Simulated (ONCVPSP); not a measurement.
## Logarithmic derivatives: francium, ONCV

```json
{
 "Element": "francium",
 "Generator": "ONCVPSP 4.0.1",
 "Type": "optimised norm-conserving Vanderbilt (ONCV)",
 "Functional": "PBEsol",
 "Relativity": "scalar-relativistic",
 "Frozen core": "[Xe] 4f14 5d10",
 "Valence charge": "9",
 "Reference configuration": "6s2 6p6 7s0.5 (charge +0.5)",
 "Partial waves": "6s+7s: rc 2.25 bohr, ncon 5, nbas 9, qcut 4.3 1/bohr, 3 projectors, debl 2.6 Ha; 6p: rc 2.80 bohr, ncon 4, nbas 8, qcut 5.7 1/bohr, 1 projector; d scattering state at 0.2 Ha: rc 2.65 bohr, ncon 5, nbas 8, qcut 4 1/bohr, 1 projector",
 "Local potential": "polynomial inside 1.45 bohr (lpopt 3, dvloc0 1 Ha)",
 "Core correction": "Teter function, fcfact 2.75, rcfact 1.1"
}
```

In the d channel the program set the typed energies aside and used 0.050 Ha.

The phase is arctan(r·R′/R) of the radial function R(r), unwrapped; energies in Ha, scanned from -3 to 5 Ha. A pole is an energy at which the radial function vanishes at the test radius. The pseudo phase is shifted by a multiple of π to meet the all-electron one at the reference energy, and phase errors are pseudo minus all-electron; the curves can meet again beyond the range given. Levels narrower than the energy grid can be missing from the lists of poles.

**Question.** For each channel, where are the poles, and over which energies does the pseudopotential scatter like the atom?

**Answer.**

```json
{"channel": "s", "radius (bohr)": "2.28", "reference energy (Ha)": "-0.14", "poles, all-electron": "-0.50", "poles, pseudo": "-0.50", "unbroken range about the reference energy with phases within 0.05 rad": "the whole range", "phase error 1 Ha above the reference energy (rad)": "-0.000"}
{"channel": "p", "radius (bohr)": "2.85", "reference energy (Ha)": "-0.54", "poles, all-electron": "-0.14, 3.33", "poles, pseudo": "-0.16, 0.64, 3.67", "unbroken range about the reference energy with phases within 0.05 rad": "below 0.1", "phase error 1 Ha above the reference energy (rad)": "-1.963"}
{"channel": "d", "radius (bohr)": "2.70", "reference energy (Ha)": "0.05", "poles, all-electron": "-2.20, 1.29", "poles, pseudo": "0.92, 2.17", "unbroken range about the reference energy with phases within 0.05 rad": "-2.1 to 0.8", "phase error 1 Ha above the reference energy (rad)": "-0.157"}
```

Note: no bound ghost flagged; GHOST(+) flagged for p at 15.5 eV, s at 64.8 eV.

Phases in the s channel:

```
E (Ha)  all-electron  pseudo
 -2.98         1.250   1.250
 -2.76         1.213   1.213
 -2.54         1.161   1.161
 -2.32         1.083   1.083
 -2.10         0.951   0.951
 -1.88         0.687   0.687
 -1.66         0.093   0.093
 -1.44        -0.723  -0.723
 -1.22        -1.165  -1.165
 -1.00        -1.368  -1.368
 -0.78        -1.480  -1.480
 -0.56        -1.555  -1.555
 -0.34        -1.611  -1.611
 -0.12        -1.659  -1.659
  0.10        -1.705  -1.705
  0.32        -1.752  -1.752
  0.54        -1.806  -1.806
  0.76        -1.873  -1.873
  0.98        -1.965  -1.965
  1.20        -2.106  -2.106
  1.42        -2.349  -2.349
  1.64        -2.799  -2.799
  1.86        -3.437  -3.437
  2.08        -3.920  -3.920
  2.30        -4.183  -4.183
  2.52        -4.330  -4.330
  2.74        -4.421  -4.421
  2.96        -4.484  -4.484
  3.18        -4.529  -4.529
  3.40        -4.564  -4.564
  3.62        -4.592  -4.592
  3.84        -4.615  -4.615
  4.06        -4.635  -4.635
  4.28        -4.652  -4.652
  4.50        -4.668  -4.668
  4.72        -4.682  -4.681
  4.94        -4.695  -4.694
```

The ONCVPSP run behind this took 6.2 s of wall time on one thread (processor not recorded).
